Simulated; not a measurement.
Values are calculated unless marked as measured or tabulated.
Ts, 117 electrons, occupied as [Rn] 5f14 6d10 7p5 7d2 (a chosen configuration; the ground configuration is not known). Level of theory: Dirac Kohn-Sham, PBE, spin-unpolarised, spherical densities, finite nucleus; open shells fill j = l - 1/2 first; Fermi nuclear charge, rms radius 6.13 fm (estimated from 0.836 A^(1/3) + 0.57 fm) (a radial shooting solver on a logarithmic mesh with Libxc functionals).

Normalised radial functions P(r) = r R(r) (large component), r in bohr:

```
   r/bohr * 7d3/2 (the largest magnitude, 0.451, reaches the edge; | marks zero)
 0.001197                             *
 0.001997                             *
 0.003359                             *
 0.005604                             *
 0.009352                             *
   0.0156                             |*
  0.02604                             | *
  0.04345                             |  *
   0.0725                             |  *
   0.1219                            *|
   0.2035                         *   |
   0.3395                             |   *
   0.5665                             | *
   0.9453                  *          |
    1.577                             *
    2.632                             |                     *
    4.427                             |                          *
    7.387                             |                *
    12.33                             |    *
    20.57                             *
```

7d3/2: eigenvalue -1.174 eV, 4 radial nodes at r = 0.108, 0.273, 0.617, 1.58 bohr, <r> = 5.26 bohr, 90 % of the charge inside 8.35 bohr.

The run behind this took 0.24 s of wall time on one thread (processor not recorded).
